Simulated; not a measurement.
Computed with an electronic-structure code on PBE0-D4/def2-TZVP structures; ΔE is electronic, products minus reactants. CCSD(T)/CBS is the MP2 limit (def2-TZVPP, def2-QZVPP) plus CCSD(T) − MP2 in def2-TZVPP, frozen cores. Functionals use def2-TZVPP. B3LYP here is the variant with VWN-RPA as its local correlation; programs differ in this. One conformer a species, not always the lowest.

Consider the ligand exchange at the Si–S bond: `[SiH3]SS[SiH3]` + `OC(O)=S` → `OC(=S)O[SiH3]` + `[SiH3]SS`.

`[SiH3]SS[SiH3]`:

Z-matrix (Å, degrees):
```
Si
S 1 2.143
H 1 1.483 2 110.1
H 1 1.483 2 110.1 3 -121.3
H 1 1.486 2 105.7 3 119.3
S 2 2.082 1 96.5 3 60.8
Si 6 2.143 2 96.5 1 96.3
H 7 1.483 6 110.1 2 60.9
H 7 1.483 6 110.1 2 -60.4
H 7 1.486 6 105.7 2 -179.8
```

`OC(O)=S`:

Cartesian coordinates in Å:
```
O -0.624 0.186 -0.811
C 0.195 0.124 0.243
O 0.411 -1.129 0.594
S 0.839 1.414 0.995
H -0.743 1.122 -1.020
H -0.079 -1.716 0.000
```

`OC(=S)O[SiH3]`:

Cartesian coordinates in Å:
```
O 1.209 -1.854 -0.684
C 0.335 -0.868 -0.578
S -0.890 -0.584 -1.637
O 0.587 -0.153 0.488
Si -0.392 1.186 0.864
H 0.980 -2.348 -1.482
H -0.298 2.205 -0.201
H 0.250 1.665 2.108
H -1.780 0.751 1.123
```

`[SiH3]SS`:

Cartesian coordinates in Å:
```
Si -0.859 -0.456 0.278
S -0.138 1.142 -0.956
S 1.726 1.318 -0.085
H -0.836 -0.051 1.705
H -0.020 -1.664 0.085
H -2.252 -0.721 -0.167
H 2.379 0.433 -0.861
```

| level | ΔE (kJ/mol) | difference from CCSD(T)/CBS |
| --- | --- | --- |
| PBE-D4 | -21.9 | 12.4 |
| r2SCAN-D4 | -31.1 | 3.2 |
| PBE0-D4 | -25.3 | 9.0 |
| B3LYP-D4 | -34.2 | 0.1 |
| ωB97X-V | -35.9 | -1.6 |
| ωB97M-V | -35.3 | -1.0 |
| B2PLYP | -37.8 | -3.5 |
| PBE | -23.9 | 10.4 |
| r2SCAN | -31.6 | 2.7 |
| PBE0 | -27.2 | 7.1 |
| B3LYP | -37.5 | -3.2 |
| HF/def2-TZVPP | -49.0 | -14.7 |
| MP2/def2-TZVPP | -35.0 | -0.7 |
| SCS-MP2/def2-TZVPP | -39.5 | -5.2 |
| CCSD/def2-TZVPP | -39.5 | -5.2 |
| CCSD(T)/def2-TZVPP | -37.1 | -2.8 |
| HF/def2-QZVPP | -50.2 | -15.9 |
| MP2/def2-QZVPP | -33.7 | 0.6 |
| SCS-MP2/def2-QZVPP | -38.0 | -3.7 |
| HF/CBS(def2) | -50.3 | -16.0 |
| MP2/CBS(def2) | -32.2 | 2.1 |
| CCSD/CBS(def2) | -36.7 | -2.4 |
| CCSD(T)/CBS | -34.3 | 0 |

Largest T1 diagnostic among the species: 0.016.

In def2-TZVPP, CCSD(T) changes the Hartree–Fock value by +11.9 kJ/mol (the triples alone add +2.4 kJ/mol) and MP2 changes it by +14.1 kJ/mol. The D4 term adds +3.3 kJ/mol with B3LYP and +1.9 kJ/mol with PBE0; it sums over pairs of atoms, weighted by their polarisabilities, and B3LYP, whose exchange is more repulsive, gets the larger term. From PBE to PBE0 (25 % exact exchange), in def2-TZVPP and without D4, ΔE moves by −3.3 kJ/mol.

CCSD(T)/CBS has its own doubt, a few kJ/mol and more with outer-core shells, so smaller differences from it don't rank the levels.

Wall times of runs on species here (6 to 10 atoms): PBE-D4/def2-TZVPP single point (4 runs), 1.1 to 2.6 s each on 2 to 4 threads; B3LYP-D4/def2-TZVPP single point (4 runs), 1.5 to 4.6 s each on 2 to 4 threads; B97M-V/def2-TZVPP single point (2 runs), 2.6 to 8.5 s each on 2 threads; wB97M-V/def2-TZVPP single point (4 runs), 3.6 to 12 s each on 2 to 4 threads; PBE0-D4/def2-TZVP relaxation (4 runs), 9 to 32 s each on 2 to 4 threads; PBE0-D4/def2-TZVP vibrational analysis (2 runs), 34 to 71 s each on 2 threads. They ran on various Arm Neoverse and Intel Xeon processors. The hosts were shared, and the program was a development build.
